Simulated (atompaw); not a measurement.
vanadium (V) PAW (atompaw): all-electron and pseudo phase curves

```json
{
  "Element": "vanadium (V)",
  "Generator": "atompaw 4.2.0.5",
  "Type": "PAW",
  "Functional": "PBEsol",
  "Relativity": "scalar-relativistic",
  "Frozen core": "[Ar]",
  "Valence charge": "5",
  "Reference configuration": "3d3 4s1 4p1",
  "Partial waves": "4s (bound): rc 2.80 bohr; 4s channel at 1.8 Ry: rc 2.80 bohr; 4p (bound): rc 2.80 bohr; 4p channel at 1.35 Ry: rc 2.80 bohr; 3d (bound): rc 1.65 bohr; 3d channel at 0.6 Ry: rc 1.65 bohr",
  "Local potential": "troulliermartins scheme with l = 3 at -0.5 Ry, radius 2.45 bohr",
  "Core correction": "smooth core density matched at 2.25 bohr",
  "Augmentation charge": "gaussian compensation charge, radius 2.75 bohr; PAW radius 2.80 bohr; waves and projectors: custom rrkj vanderbiltortho"
}
```

The phase is arctan(r·u′/u) with u = r·R(r), unwrapped; energies in Ry, scanned from -2 to 5 Ry. A pole is an energy at which the radial function vanishes at the test radius. The pseudo phase is shifted by a multiple of π to meet the all-electron one at the reference energy, and phase errors are pseudo minus all-electron; the curves can meet again beyond the range given. Levels narrower than the energy grid can be missing from the lists of poles.

Question: For each channel, where are the poles, and over which energies does the pseudopotential scatter like the atom?

Answer:

```
channel  radius (bohr)  reference energy (Ry)  poles, all-electron  poles, pseudo  unbroken range about the reference energy with phases within 0.05 rad  phase error 1 Ry above the reference energy (rad)
      s           2.82                  -0.41                 1.34           1.34                                                              below 2.6                                             -0.000
      p           2.82                  -0.15                 2.19     2.17, 4.40                                                              below 3.2                                             -0.000
      d           2.82                  -0.48          -0.32, 3.59    -0.32, 3.60                                                        the whole range                                             +0.000
```

Phases in the p channel:

```
E (Ry)  all-electron  pseudo
 -2.00         1.297   1.292
 -1.76         1.274   1.270
 -1.52         1.245   1.242
 -1.28         1.209   1.207
 -1.04         1.160   1.159
 -0.80         1.091   1.090
 -0.56         0.986   0.986
 -0.32         0.810   0.810
 -0.08         0.486   0.486
  0.16        -0.077  -0.078
  0.40        -0.675  -0.676
  0.64        -1.037  -1.038
  0.88        -1.233  -1.233
  1.12        -1.349  -1.349
  1.36        -1.425  -1.425
  1.60        -1.480  -1.480
  1.84        -1.522  -1.523
  2.08        -1.557  -1.558
  2.32        -1.587  -1.590
  2.56        -1.614  -1.620
  2.80        -1.639  -1.653
  3.04        -1.665  -1.691
  3.28        -1.692  -1.749
  3.52        -1.722  -1.876
  3.76        -1.756  -2.691
  4.00        -1.798  -4.462
  4.24        -1.854  -4.658
  4.48        -1.933  -4.731
  4.72        -2.058  -4.776
  4.96        -2.279  -4.814
```

Cost: the atompaw run behind this took 8.7 s of wall time on one thread (processor not recorded).
